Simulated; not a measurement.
Molecular dynamics of FGaH$_{4}$S

Input:

```yaml
crystal:
  periodic: [false, false, false]
  atoms:
    - { symbol: Ga, position_ang: [-0.894692, -0.346421, -0.199116] }
    - { symbol: F, position_ang: [0.72375, -1.378668, 0.250548] }
    - { symbol: H, position_ang: [-1.338391, -0.774666, -1.62805] }
    - { symbol: H, position_ang: [-1.660378, -0.088408, 1.132775] }
    - { symbol: H, position_ang: [1.255016, -0.29495, 0.003183] }
    - { symbol: S, position_ang: [0.989032, 1.222941, -0.419752] }
    - { symbol: H, position_ang: [0.925663, 1.660172, 0.860414] }
basis:
  gaussian: { orbitals: def2-SVP }
hamiltonian:
  xc: b3lyp
  dispersion: d4
md:
  timestep: 0.5
  n_steps: 200
  ensemble: nve
  temperature: 100.0
  initial_velocities: maxwell_boltzmann
  seed: 11099
```

Launched with:

```bash
$ dft run input.yaml --threads 2 --pin off --max-ram 3072MiB --backend cpu --events-out ev --progress --plain --runs-dir out
```

It starts at the highest image of a converged band, a first-order saddle point between two minima.

Output, in part (step lines, the closing report, with atoms numbered from 0):

```
md step     0: t =     0.00 fs  T =   100.0 K  F+E_penalty+E_count = -65986.06701686 eV  E_kin = 0.064630 eV  conserved = -65986.00238687 eV  (25 SCF iters)
md step     1: t =     0.50 fs  T =    99.3 K  F+E_penalty+E_count = -65986.06656934 eV  E_kin = 0.064184 eV  conserved = -65986.00238529 eV  (23 SCF iters)
md step     2: t =     1.00 fs  T =    98.0 K  F+E_penalty+E_count = -65986.06569232 eV  E_kin = 0.063311 eV  conserved = -65986.00238157 eV  (23 SCF iters)
md step     3: t =     1.50 fs  T =    96.0 K  F+E_penalty+E_count = -65986.06444511 eV  E_kin = 0.062069 eV  conserved = -65986.00237648 eV  (23 SCF iters)
md step     4: t =     2.00 fs  T =    93.7 K  F+E_penalty+E_count = -65986.06290958 eV  E_kin = 0.060539 eV  conserved = -65986.00237084 eV  (23 SCF iters)
md step     5: t =     2.50 fs  T =    91.0 K  F+E_penalty+E_count = -65986.06117567 eV  E_kin = 0.058810 eV  conserved = -65986.00236576 eV  (23 SCF iters)
md step     6: t =     3.00 fs  T =    88.1 K  F+E_penalty+E_count = -65986.05932526 eV  E_kin = 0.056963 eV  conserved = -65986.00236190 eV  (23 SCF iters)
md step     7: t =     3.50 fs  T =    85.2 K  F+E_penalty+E_count = -65986.05741981 eV  E_kin = 0.055060 eV  conserved = -65986.00235980 eV  (23 SCF iters)
[... lines left out ...]
Total energy: -65986.19261061 eV, -2424.9478513922 hartree
Atom 0 at    -0.856471    -0.482721    -0.158939 Å, force    -0.875135     1.108206    -0.384636 eV/Å
Atom 1 at     0.182730    -1.788364     0.286283 Å, force     1.042007    -0.957430     0.358547 eV/Å
Atom 2 at    -1.264570    -0.538417    -1.665471 Å, force    -0.046036     0.073596    -0.014047 eV/Å
Atom 3 at    -1.443458     0.239715     1.098678 Å, force    -0.059355     0.066710    -0.026695 eV/Å
Atom 4 at     1.999115     0.681152    -0.112695 Å, force    -0.008592     0.174166    -0.019108 eV/Å
Atom 5 at     1.191932     1.698664    -0.518816 Å, force    -0.084412    -0.427863     0.094207 eV/Å
Atom 6 at     0.990684     2.138667     0.746031 Å, force     0.031524    -0.037386    -0.008268 eV/Å
Dipole moment:     0.179792     0.572465     0.074160 e Å
```

The steps, from the saved trajectory:

```json
{"time (fs)": "0", "T (K)": "100", "potential energy less start (eV)": "0.000", "conserved less start (meV/atom)": "0.00"}
{"time (fs)": "3", "T (K)": "88", "potential energy less start (eV)": "0.008", "conserved less start (meV/atom)": "0.00"}
{"time (fs)": "6", "T (K)": "70", "potential energy less start (eV)": "0.020", "conserved less start (meV/atom)": "0.00"}
{"time (fs)": "9", "T (K)": "48", "potential energy less start (eV)": "0.033", "conserved less start (meV/atom)": "0.01"}
{"time (fs)": "12", "T (K)": "38", "potential energy less start (eV)": "0.040", "conserved less start (meV/atom)": "0.01"}
{"time (fs)": "15", "T (K)": "41", "potential energy less start (eV)": "0.038", "conserved less start (meV/atom)": "0.01"}
{"time (fs)": "18", "T (K)": "60", "potential energy less start (eV)": "0.026", "conserved less start (meV/atom)": "0.00"}
{"time (fs)": "21", "T (K)": "82", "potential energy less start (eV)": "0.012", "conserved less start (meV/atom)": "0.01"}
{"time (fs)": "24", "T (K)": "110", "potential energy less start (eV)": "-0.007", "conserved less start (meV/atom)": "0.00"}
{"time (fs)": "27", "T (K)": "146", "potential energy less start (eV)": "-0.030", "conserved less start (meV/atom)": "0.01"}
{"time (fs)": "30", "T (K)": "190", "potential energy less start (eV)": "-0.058", "conserved less start (meV/atom)": "0.00"}
{"time (fs)": "33", "T (K)": "239", "potential energy less start (eV)": "-0.090", "conserved less start (meV/atom)": "0.01"}
{"time (fs)": "36", "T (K)": "299", "potential energy less start (eV)": "-0.129", "conserved less start (meV/atom)": "0.00"}
{"time (fs)": "39", "T (K)": "345", "potential energy less start (eV)": "-0.158", "conserved less start (meV/atom)": "0.00"}
{"time (fs)": "42", "T (K)": "381", "potential energy less start (eV)": "-0.182", "conserved less start (meV/atom)": "0.00"}
{"time (fs)": "45", "T (K)": "396", "potential energy less start (eV)": "-0.191", "conserved less start (meV/atom)": "0.00"}
{"time (fs)": "48", "T (K)": "396", "potential energy less start (eV)": "-0.191", "conserved less start (meV/atom)": "0.00"}
{"time (fs)": "51", "T (K)": "393", "potential energy less start (eV)": "-0.190", "conserved less start (meV/atom)": "0.00"}
{"time (fs)": "54", "T (K)": "405", "potential energy less start (eV)": "-0.197", "conserved less start (meV/atom)": "0.01"}
{"time (fs)": "57", "T (K)": "439", "potential energy less start (eV)": "-0.219", "conserved less start (meV/atom)": "0.00"}
{"time (fs)": "60", "T (K)": "470", "potential energy less start (eV)": "-0.239", "conserved less start (meV/atom)": "0.00"}
{"time (fs)": "63", "T (K)": "494", "potential energy less start (eV)": "-0.255", "conserved less start (meV/atom)": "0.00"}
{"time (fs)": "66", "T (K)": "488", "potential energy less start (eV)": "-0.251", "conserved less start (meV/atom)": "0.00"}
{"time (fs)": "69", "T (K)": "470", "potential energy less start (eV)": "-0.239", "conserved less start (meV/atom)": "0.00"}
{"time (fs)": "72", "T (K)": "431", "potential energy less start (eV)": "-0.214", "conserved less start (meV/atom)": "0.01"}
{"time (fs)": "75", "T (K)": "404", "potential energy less start (eV)": "-0.197", "conserved less start (meV/atom)": "0.00"}
{"time (fs)": "78", "T (K)": "379", "potential energy less start (eV)": "-0.180", "conserved less start (meV/atom)": "0.01"}
{"time (fs)": "81", "T (K)": "383", "potential energy less start (eV)": "-0.183", "conserved less start (meV/atom)": "0.00"}
{"time (fs)": "84", "T (K)": "387", "potential energy less start (eV)": "-0.185", "conserved less start (meV/atom)": "0.01"}
{"time (fs)": "87", "T (K)": "407", "potential energy less start (eV)": "-0.198", "conserved less start (meV/atom)": "0.00"}
{"time (fs)": "90", "T (K)": "406", "potential energy less start (eV)": "-0.198", "conserved less start (meV/atom)": "0.00"}
{"time (fs)": "93", "T (K)": "398", "potential energy less start (eV)": "-0.193", "conserved less start (meV/atom)": "-0.01"}
{"time (fs)": "96", "T (K)": "355", "potential energy less start (eV)": "-0.164", "conserved less start (meV/atom)": "0.00"}
{"time (fs)": "99", "T (K)": "310", "potential energy less start (eV)": "-0.136", "conserved less start (meV/atom)": "0.00"}
```

All steps were run. The conserved energy stayed within 0.0095 meV per atom of its start (net change 0.00086 meV per atom), so the integration is sound. The kinetic energy rose, since the run started high on the potential surface and went downhill. It ends in pieces (FGaH2 + H2S), so much of that is their flight and rotation, not heat. A run of 0.1 ps of so small a system gives no equilibrium averages. The orbitals stay closed-shell, which can raise the energy where a bond breaks towards radicals; this wasn't checked here.

Between its relaxed ends the band would form F2–H5 and break Ga1–F2, H5–S6. These pairs go: F2–H5 1.23 → 3.09 Å, Ga1–F2 1.97 → 1.73 Å, H5–S6 1.60 → 1.36 Å. In the last frame they stand as before the step (other bonds may differ from the relaxed reactants and products). Also parted: Ga1–S6 2.46 → 3.01 Å. It ends as FGaH2 + H2S. Pairs count as bonded within 1.25 times the sum of covalent radii (0.12 Å more for H–H).

Last frame:

```xyz
7
Properties=species:S:1:pos:R:3
Ga -0.857 -0.483 -0.159
F 0.183 -1.788 0.286
H -1.265 -0.538 -1.665
H -1.444 0.240 1.099
H 1.999 0.681 -0.113
S 1.192 1.699 -0.519
H 0.991 2.139 0.746
```

Time of the run: 6.2 min on 2 threads of Intel(R) Xeon(R) Platinum 8259CL CPU @ 2.50GHz (Skylake/Cascade Lake), on a shared host, peak memory 0.19 GiB.
